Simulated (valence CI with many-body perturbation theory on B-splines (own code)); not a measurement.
**E1 transitions of Md20+**

Level of theory: relativistic CI+MBPT: three valence electrons over a frozen Dirac-Fock core [Xe] 4f14 5d10, a basis of 8 s, 8 p, 9 d, 9 f, 6 g, 3 h, 2 i functions for each j, with the one-electron correlation potential Σ1, the two-electron term Σ2, the three-electron term Σ3, Breit, model QED; selected CI, second order for the rest, scaled by the run's own slope (own B-spline code, finite nucleus).

No measured spectrum was set against this ion. As an estimate, terms of the open shell hold to a few per cent of their energy, and close levels can change places; configurations with another count of f electrons can be misplaced by thousands of cm⁻¹. Core correlation moves these levels by up to 11000 cm⁻¹, and in measured spectra 5 to 20 % of such shifts remained as error; rates that hang on mixing are uncertain with them.

Lines 101 to 150 of 223 in falling wavelength, among levels below 47.590 eV, chosen from the strongest by gf and those to the six lowest levels. Wavelengths and rates use the calculated energies, so an error of 4000 cm⁻¹ moves a line at 609.8 Å by 2.4 % and its rate by three times that or more. Electric multipoles are in the length gauge, E1 and E2 with the static RPA response of the core. Weak lines are less certain than strong ones. Lines between different terms over intervals too small for the method are left out, as are lines whose strength nearly cancels. The highest levels of a list are the least certain.

Levels are named by their leading jj configuration (3d3/2^4 stands for four electrons in 3d with j = 3/2), which in mixed levels can hold well under half, so a name can repeat and another be missing. Letters in brackets count levels of one name in rising energy.

```csv
λ vac (Å),Upper,Lower,A (s⁻¹),log gf,Branch %
609.8,(5f5/2^2 5f7/2) J=7/2 [a],(5f5/2 5f7/2 6s) J=7/2 [a],2.42e+06,-2.97,26.7
605.5,(5f5/2 5f7/2^2) J=11/2 [b],(5f7/2^2 6s) J=13/2,7.37e+05,-3.31,4.8
603.9,(5f5/2 5f7/2 6s) J=7/2 [a],(5f5/2 6s^2) J=5/2,6.40e+05,-3.55,99.2
603.1,(5f5/2^2 5f7/2) J=11/2 [b],(5f5/2 5f7/2 6s) J=13/2,7.39e+06,-2.32,26.3
596.4,(5f5/2 5f7/2^2) J=7/2 [a],(5f5/2 5f7/2 6s) J=5/2 [b],5.66e+05,-3.62,5.4
592.3,(5f7/2^2 6s) J=9/2,(5f7/2 6s^2) J=7/2,3.75e+06,-2.71,100.0
591.9,(5f5/2^2 5f7/2) J=5/2 [b],(5f5/2 5f7/2 6s) J=7/2 [b],2.06e+06,-3.19,10.8
591.8,(5f5/2 5f7/2^2) J=3/2 [b],(5f5/2 5f7/2 6s) J=1/2,2.06e+06,-3.36,3.9
591.8,(5f5/2^3) J=5/2,(5f5/2^2 6s) J=5/2,7.04e+05,-3.65,11.1
591.2,(5f5/2 5f7/2^2) J=13/2 [b],(5f7/2^2 6s) J=13/2,6.22e+06,-2.34,25.9
587.0,(5f5/2 5f7/2^2) J=9/2 [c],(5f7/2^2 6s) J=9/2,3.36e+05,-3.76,1.4
586.3,(5f5/2^2 5f7/2) J=11/2 [b],(5f5/2 5f7/2 6s) J=9/2 [b],3.00e+06,-2.73,10.7
585.2,(5f5/2^2 5f7/2) J=11/2 [a],(5f5/2^2 6s) J=9/2,1.34e+05,-4.08,11.0
582.2,(5f5/2^2 5f7/2) J=7/2 [b],(5f5/2 5f7/2 6s) J=9/2 [a],6.12e+05,-3.60,20.3
579.7,(5f5/2 5f7/2^2) J=7/2 [b],(5f7/2^2 6s) J=9/2,1.76e+06,-3.15,14.8
577.5,(5f5/2 5f7/2^2) J=9/2 [a],(5f5/2 5f7/2 6s) J=9/2 [b],2.13e+06,-2.97,17.6
576.1,(5f5/2 5f7/2^2) J=1/2,(5f5/2 5f7/2 6s) J=3/2 [b],3.73e+06,-3.43,11.8
573.5,(5f5/2^3) J=5/2,(5f5/2^2 6s) J=3/2,4.01e+06,-2.93,63.1
571.6,(5f5/2 5f7/2 6s) J=5/2 [a],(5f5/2 6s^2) J=5/2,3.22e+06,-3.02,97.5
570.2,(5f7/2^3) J=9/2,(5f7/2^2 6s) J=7/2,1.47e+07,-2.15,67.3
568.0,(5f5/2 5f7/2 6s) J=7/2 [b],(5f5/2 6s^2) J=5/2,7.13e+05,-3.56,26.6
561.8,(5f5/2 5f7/2^2) J=9/2 [b],(5f5/2 5f7/2 6s) J=7/2 [b],4.02e+05,-3.72,6.3
560.2,(5f7/2^3) J=15/2,(5f7/2^2 6s) J=13/2,8.41e+05,-3.20,87.6
559.7,(5f5/2^2 5f7/2) J=11/2 [b],(5f5/2 5f7/2 6s) J=9/2 [a],5.04e+06,-2.55,17.9
559.2,(5f7/2^2 6s) J=7/2,(5f7/2 6s^2) J=7/2,5.87e+05,-3.66,37.5
558.4,(5f5/2^2 5f7/2) J=5/2 [a],(5f5/2^2 6s) J=5/2,4.44e+06,-2.90,41.3
558.1,(5f5/2 5f7/2^2) J=11/2 [b],(5f5/2 5f7/2 6s) J=11/2 [b],1.37e+06,-3.11,9.0
557.4,(5f5/2^2 5f7/2) J=5/2 [b],(5f5/2 5f7/2 6s) J=7/2 [a],5.16e+06,-2.84,27.0
554.0,(5f5/2 5f7/2^2) J=7/2 [a],(5f5/2 5f7/2 6s) J=5/2 [a],2.00e+06,-3.13,19.0
553.8,(5f5/2 5f7/2^2) J=9/2 [a],(5f5/2 5f7/2 6s) J=7/2 [a],4.74e+05,-3.66,3.9
551.7,(5f5/2 5f7/2^2) J=9/2 [a],(5f5/2 5f7/2 6s) J=9/2 [a],1.03e+06,-3.33,8.5
548.3,(5f5/2^2 5f7/2) J=11/2 [b],(5f5/2 5f7/2 6s) J=11/2 [a],2.76e+06,-2.83,9.8
547.0,(5f5/2^2 5f7/2) J=9/2,(5f5/2^2 6s) J=9/2,1.14e+05,-4.29,1.6
546.0,(5f5/2 5f7/2^2) J=13/2 [b],(5f5/2 5f7/2 6s) J=11/2 [b],8.33e+06,-2.28,34.7
544.6,(5f5/2 5f7/2^2) J=3/2 [a],(5f5/2 5f7/2 6s) J=5/2 [a],1.33e+06,-3.63,6.0
543.8,(5f5/2^2 5f7/2) J=3/2 [a],(5f5/2^2 6s) J=3/2,1.48e+05,-4.58,1.0
542.1,(5f5/2^2 5f7/2) J=5/2 [a],(5f5/2^2 6s) J=3/2,1.33e+06,-3.45,12.4
541.4,(5f5/2 5f7/2^2) J=5/2 [b],(5f5/2 5f7/2 6s) J=3/2 [b],6.20e+06,-2.79,14.0
540.6,(5f5/2 5f7/2^2) J=9/2 [a],(5f5/2 5f7/2 6s) J=11/2 [a],3.04e+06,-2.88,25.1
540.2,(5f5/2 5f7/2^2) J=11/2 [a],(5f5/2 5f7/2 6s) J=9/2 [b],1.05e+06,-3.26,15.5
539.5,(5f7/2^3) J=9/2,(5f7/2^2 6s) J=9/2,5.55e+06,-2.62,25.5
539.1,(5f5/2^3) J=5/2,(5f5/2^2 6s) J=7/2,1.06e+05,-4.56,1.7
534.5,(5f5/2 5f7/2^2) J=3/2 [b],(5f5/2 5f7/2 6s) J=5/2 [b],4.93e+06,-3.07,9.3
533.5,(5f5/2 5f7/2 6s) J=3/2 [a],(5f5/2 6s^2) J=5/2,3.00e+06,-3.29,98.8
533.0,(5f7/2^2 6s) J=5/2,(5f7/2 6s^2) J=7/2,1.86e+06,-3.32,26.5
532.6,(5f5/2 5f7/2 6s) J=5/2 [b],(5f5/2 6s^2) J=5/2,1.25e+05,-4.50,14.6
532.4,(5f5/2^2 5f7/2) J=7/2 [b],(5f5/2^2 6s) J=5/2,8.63e+05,-3.53,28.7
531.1,(5f5/2 5f7/2^2) J=5/2 [a],(5f5/2 5f7/2 6s) J=7/2 [b],9.54e+05,-3.62,6.0
527.0,(5f5/2^2 5f7/2) J=9/2,(5f5/2^2 6s) J=7/2,8.59e+04,-4.45,1.2
525.5,(5f5/2^2 5f7/2) J=7/2 [a],(5f5/2^2 6s) J=9/2,1.51e+03,-6.30,0.0
```

Cost: the calculation behind this needed 3 min of wall time on one thread of Intel Xeon at 2.3 GHz. The host was shared with other jobs, which can slow a run.
